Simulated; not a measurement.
All-electron atom: the polonium ion Po48+ in [Kr]. Calculated with a radial shooting solver on a logarithmic mesh with Libxc functionals: scalar-relativistic Kohn-Sham, BLYP, spin-polarised, spherical densities, finite nucleus; Fermi nuclear charge, rms radius 5.5628 fm.

Unscreened Slater integrals over Kohn-Sham orbitals (cm^-1). They are taken over the spin-up orbitals.

\begin{tabular}{lr}
integral & value \\ \hline
F0(4p,4p) & 568040 \\
F2(4p,4p) & 294870 \\
F0(4p,4s) & 577490 \\
G1(4p,4s) & 388340 \\
F0(4p,3d) & 718900 \\
F2(4p,3d) & 209440 \\
G1(4p,3d) & 67649 \\
G3(4p,3d) & 68762 \\
F0(4p,3p) & 706650 \\
F2(4p,3p) & 223720 \\
G0(4p,3p) & 60933 \\
G2(4p,3p) & 73113 \\
F0(4s,4s) & 587930 \\
F0(4s,3d) & 735940 \\
G2(4s,3d) & 70992 \\
F0(4s,3p) & 723160 \\
G1(4s,3p) & 73942 \\
F0(3d,3d) & 1308900 \\
F2(3d,3d) & 670630 \\
F4(3d,3d) & 432360 \\
F0(3d,3p) & 1223600 \\
F2(3d,3p) & 588480 \\
G1(3d,3p) & 640470 \\
G3(3d,3p) & 424410 \\
F0(3p,3p) & 1174200 \\
F2(3p,3p) & 586870 \\
\end{tabular}

Time and hardware: the calculation behind this took 0.18 s on one thread (processor not recorded).
